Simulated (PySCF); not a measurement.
Br2FGeH. Atoms are numbered in the order given.

```xyz
5

Ge     0.3540    -0.6556     0.0000
F     -0.7363    -2.0066     0.0000
Br    -0.0926     0.5749    -1.8881
Br    -0.0926     0.5749     1.8881
H      1.7845    -1.2006     0.0000
```

The structure is a stationary point at B3LYP-D3(BJ)/def2-SVP. The structure was generated by enumeration, and PubChem lists no compound with its InChIKey, so it may never have been made.

All values below come from CAM-B3LYP/def2-TZVP (PySCF).

ESP charges are fitted to the potential on shells at 1.4 to 2.0 van der Waals radii. Atomic charges (e):

```json
[
 {"atom": "Ge1", "Löwdin": "-0.07", "Mulliken": "0.74", "IAO": "[?]", "meta-Löwdin": "0.98", "ESP fit": "0.09"},
 {"atom": "F2", "Löwdin": "-0.14", "Mulliken": "-0.35", "IAO": "[?]", "meta-Löwdin": "-0.49", "ESP fit": "-0.16"},
 {"atom": "Br3", "Löwdin": "0.12", "Mulliken": "-0.22", "IAO": "[?]", "meta-Löwdin": "-0.22", "ESP fit": "-0.03"},
 {"atom": "Br4", "Löwdin": "0.12", "Mulliken": "-0.22", "IAO": "[?]", "meta-Löwdin": "-0.22", "ESP fit": "-0.03"},
 {"atom": "H5", "Löwdin": "-0.04", "Mulliken": "0.06", "IAO": "[?]", "meta-Löwdin": "-0.04", "ESP fit": "0.13"}
]
```

**Question.** Fill in the missing entries. (An estimate is asked for; the answer gives what the named calculation found.)

**Answer.** 
- Ge1, IAO: 1.02
- F2, IAO: -0.52
- Br3, IAO: -0.21
- Br4, IAO: -0.21
- H5, IAO: -0.07
